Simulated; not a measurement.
Problem. The thorium ion Th5+, 85 electrons, occupied as [Hg] 6p5. Method: Dirac Kohn-Sham, LDA (Slater exchange, Perdew-Wang correlation), spin-unpolarised, spherical densities, finite nucleus; open shells fill j = l - 1/2 first; Fermi nuclear charge, rms radius 5.7848 fm; computed with a radial shooting solver on a logarithmic mesh with Libxc functionals. Some entries of the table are withheld. Estimate them.

orbital  occ.  eigenvalue (Ry)  r(max) (bohr)
1s1/2       2        -8057.727       0.008460
2s1/2       2        -1495.697            (1)
2p1/2       2        -1443.115        0.03602
2p3/2       4        -1191.088        0.04470
3s1/2       2        -377.4073         0.1417
3p1/2       2        -353.1478         0.1312
3p3/2       4        -295.4369         0.1485
3d3/2       4        -256.0327         0.1144
3d5/2       6        -244.1771         0.1190
4s1/2       2        -97.41342         0.3157
4p1/2       2        -86.50293         0.3117
4p3/2       4        -71.60802         0.3457
4d3/2       4        -53.95325         0.3338
4d5/2       6        -51.19641         0.3437
4f5/2       6        -28.01446            (2)
4f7/2       8        -27.31134            (3)
5s1/2       2        -24.17522         0.6605
5p1/2       2        -19.99720         0.6811
5p3/2       4        -16.55353         0.7533
5d3/2       4              (4)         0.8208
5d5/2       6              (5)         0.8450
6s1/2       2         -6.69050          1.400
6p1/2       2         -5.42375          1.518
6p3/2       3         -4.76055          1.685

Solution. 
(1) 2s1/2 r(max) (bohr): 0.05024
(2) 4f5/2 r(max) (bohr): 0.2938
(3) 4f7/2 r(max) (bohr): 0.2981
(4) 5d3/2 eigenvalue (Ry): -10.40250
(5) 5d5/2 eigenvalue (Ry): -9.89369

The run behind this needed 0.21 s (wall time) on one thread (processor not recorded).
